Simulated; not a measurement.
**Molecular dynamics of B9HN10**

input.yaml

```yaml
accuracy: low
crystal:
  lattice:
    - [7.53, 0.0, 0.0]
    - [-3.765, 6.521171, 0.0]
    - [0.0, 0.0, 12.0]
  atoms:
    - { symbol: B, position: [0.0075001, 0.01289709, 0.07408405] }
    - { symbol: "N", position: [0.23024147, 0.12458299, 0.07434901] }
    - { symbol: B, position: [0.00987676, 0.34523848, 0.08261972] }
    - { symbol: "N", position: [0.22924099, 0.45366789, 0.08818936] }
    - { symbol: B, position: [0.00034983, 0.67649092, 0.08324192] }
    - { symbol: "N", position: [0.22503136, 0.79466736, 0.10091039] }
    - { symbol: B, position: [0.34381606, 0.02033588, 0.0852407] }
    - { symbol: "N", position: [0.56338973, 0.12360517, 0.08334996] }
    - { symbol: B, position: [0.34088582, 0.34699913, 0.07976572] }
    - { symbol: "N", position: [0.56369666, 0.45663501, 0.08060465] }
    - { symbol: B, position: [0.34554536, 0.67534048, 0.11696899] }
    - { symbol: "N", position: [0.5662731, 0.79063932, 0.08565306] }
    - { symbol: B, position: [0.67422205, 0.01015609, 0.08201258] }
    - { symbol: "N", position: [0.89676529, 0.12322497, 0.07581116] }
    - { symbol: B, position: [0.67390567, 0.34566197, 0.08190714] }
    - { symbol: "N", position: [0.89681936, 0.4567825, 0.08450872] }
    - { symbol: B, position: [0.67305853, 0.67932948, 0.0779958] }
    - { symbol: "N", position: [0.89593965, 0.78988399, 0.07215732] }
    - { symbol: "N", position: [0.28724487, 0.75445665, 0.21909687] }
    - { symbol: H, position: [0.15004584, 0.64414054, 0.25236559] }
basis:
  ecutwfc: 420.0
kpoints:
  mp_grid: { grid: [2, 2, 1] }
hamiltonian:
  xc: pbe
  dispersion: d3bj
scf:
  occupations: { method: fermi_dirac, width: 0.05 }
  lower_state_search: "off"
md:
  timestep: 0.5
  n_steps: 50
  ensemble: nvt_langevin
  temperature: 900.0
  initial_velocities: maxwell_boltzmann
  seed: 535172
  friction: 0.01
```

Command:

```bash
$ dft run input.yaml --threads 1 --pin off --max-ram 3072MiB --backend cpu --events-out ev --progress --plain --runs-dir out
```

It starts from a relaxed structure.

Output, in part (step lines):

```
md step     0: t =     0.00 fs  T =   855.0 K  F+E_penalty+E_count = -5280.52928254 eV  E_kin = 2.210346 eV  (8 SCF iters)
[... lines left out ...]
```

The steps, from the saved trajectory:

| time (fs) | T (K) | potential energy less start (eV) |
| --- | --- | --- |
| 0.0 | 855 | 0.000 |
| 0.5 | 869 | 0.020 |
| 1.0 | 865 | 0.076 |
| 1.5 | 850 | 0.166 |
| 2.0 | 827 | 0.282 |
| 2.5 | 713 | 0.412 |
| 3.0 | 671 | 0.545 |
| 3.5 | 612 | 0.680 |
| 4.0 | 530 | 0.810 |
| 4.5 | 476 | 0.931 |
| 5.0 | 439 | 1.045 |
| 5.5 | 419 | 1.152 |
| 6.0 | 398 | 1.251 |
| 6.5 | 394 | 1.345 |
| 7.0 | 363 | 1.431 |
| 7.5 | 334 | 1.500 |
| 8.0 | 319 | 1.537 |
| 8.5 | 345 | 1.534 |
| 9.0 | 359 | 1.505 |
| 9.5 | 368 | 1.462 |
| 10.0 | 378 | 1.419 |
| 10.5 | 418 | 1.380 |
| 11.0 | 440 | 1.348 |
| 11.5 | 449 | 1.330 |
| 12.0 | 459 | 1.318 |
| 12.5 | 449 | 1.312 |
| 13.0 | 464 | 1.312 |
| 13.5 | 441 | 1.316 |
| 14.0 | 474 | 1.324 |
| 14.5 | 494 | 1.336 |
| 15.0 | 498 | 1.359 |
| 15.5 | 501 | 1.391 |
| 16.0 | 472 | 1.424 |
| 16.5 | 497 | 1.459 |
| 17.0 | 470 | 1.492 |
| 17.5 | 443 | 1.519 |
| 18.0 | 466 | 1.536 |
| 18.5 | 417 | 1.540 |
| 19.0 | 425 | 1.532 |
| 19.5 | 448 | 1.512 |
| 20.0 | 487 | 1.476 |
| 20.5 | 481 | 1.429 |
| 21.0 | 479 | 1.377 |
| 21.5 | 490 | 1.321 |
| 22.0 | 502 | 1.268 |
| 22.5 | 529 | 1.220 |
| 23.0 | 532 | 1.173 |
| 23.5 | 554 | 1.128 |
| 24.0 | 553 | 1.091 |
| 24.5 | 537 | 1.063 |
| 25.0 | 546 | 1.046 |

All steps were run. The mean temperature of the second half is 46 % below the set value. A run of 0.025 ps of so small a system gives no equilibrium averages. Limits of this set-up: slab without dipole correction, open-shell adsorbate without spin, low accuracy level.

Mean squared displacements from the first frame to the last, about the centre of mass: B 0.01 Å², N 0.02 Å², H 0.10 Å².

Last frame:

```xyz
20
Lattice="7.5300 0.0000 0.0000 -3.7650 6.5212 0.0000 0.0000 0.0000 12.0000" Properties=species:S:1:pos:R:3
B 0.000 0.081 0.814
N 1.277 0.879 0.920
B -1.240 2.203 0.876
N 0.021 2.928 0.890
B -2.504 4.416 0.952
N -1.351 5.206 1.347
B 2.497 0.161 1.022
N 3.784 0.800 0.994
B 1.323 2.322 1.024
N 2.610 2.947 1.111
B 0.015 4.325 1.405
N 1.214 5.114 1.005
B 5.013 0.061 1.029
N 6.287 0.778 1.025
B 3.788 2.237 0.922
N 5.016 2.974 0.832
B 2.486 4.388 0.892
N 3.780 5.155 0.782
N -0.648 4.733 2.677
H -1.182 3.892 2.986
```

The run took 5.1 min on 1 CPU thread of a shared host.
